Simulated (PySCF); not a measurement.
Species: In(OCMe2)Me3, C6H15InO.
SMILES: `CC(C)=[O]->[In]([CH3])([CH3])[CH3]`

The closed-shell ground state was solved at several levels (PySCF, density fitting, gas phase). Isolated species at its PBE0-D3(BJ)/def2-SVP geometry (one conformer only). Atoms past krypton carry effective core potentials; spin–orbit coupling is left out.

| level | basis functions | total energy (Eh) | HOMO (eV) | LUMO (eV) | gap (eV) | dipole (D) |
| --- | --- | --- | --- | --- | --- | --- |
| PBE0/def2-SVPD | 295 | -502.4267 | -6.45 | -1.48 | 4.97 | 5.09 |
| PBE0/pcSseg-1 (def2-TZVP on In) | 244 | -502.6091 | -6.39 | -1.42 | 4.97 | 5.09 |

**Question.** Estimate the row for KT2/pcSseg-1 (def2-TZVP on In), a basis of 244 functions; the other rows only guide the guess.

**Answer.** Total energy -509.3484 Eh, HOMO -5.33 eV, LUMO -2.48 eV, gap 2.85 eV, dipole 4.93 D.

**Question.** How far do the dipole and the HOMO energy spread over the levels?

**Answer.** The dipole runs from 4.93 to 5.09 D (mean 5.04 D) and the HOMO from -6.45 to -5.33 eV.

Wall times with 23 atoms in the input: PBE0/pcSseg-1 In:def2-TZVP NMR shielding, 60 s; KT2/pcSseg-1 In:def2-TZVP NMR shielding, 66 s; TDDFT PBE0/def2-SVPD, 89 s. They ran on one thread of Intel Xeon 6975P-C. This isn't a like-for-like benchmark. The hosts were shared with other jobs, which can slow a run.
